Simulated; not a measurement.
Polarisability of the scandium ion Sc3+, [Ar], at imaginary frequency. Method: scalar-relativistic Kohn-Sham, LB94 model potential, spin-polarised, spherical densities, finite nucleus; Fermi nuclear charge, rms radius 3.5459 fm; computed with a radial shooting solver on a logarithmic mesh with Libxc functionals. Response by self-consistent Sternheimer equations with the Hartree and adiabatic LDA kernel, the relativistic mass of each level held fixed and spin-orbit coupling left out.

| w (hartree) | alpha1(iw) (bohr^3) | alpha2(iw) (bohr^5) |
|---|---|---|
| 0.00266 | 2.204 | 3.732 |
| 0.0143 | 2.203 | 3.732 |
| 0.0360 | 2.203 | 3.731 |
| 0.0697 | 2.199 | 3.728 |
| 0.118 | 2.191 | 3.721 |
| 0.186 | 2.173 | 3.705 |
| 0.280 | 2.135 | 3.671 |
| 0.413 | 2.059 | 3.603 |
| 0.605 | 1.916 | 3.467 |
| 0.892 | 1.665 | 3.206 |
| 1.35 | 1.280 | 2.736 |
| 2.12 | 0.8100 | 2.002 |
| 3.59 | 0.3967 | 1.119 |
| 6.94 | 0.1430 | 0.4077 |
| 17.5 | 0.03299 | 0.07486 |

Static values: alpha1 = 2.204 bohr^3 (0.3266 angstrom^3; uncoupled 3.496), alpha2 = 3.732 bohr^5, alpha3 = 13.28 bohr^7. C6 = 5.894, C8 = 58.66, triple-dipole C9 = 9.559 atomic units. One-pole (London) frequency 4 C6 / (3 alpha1^2) = 1.618 hartree, against 2.673 for minus the highest occupied eigenvalue.

Timing: the run behind this took 0.44 s on one thread (processor not recorded).
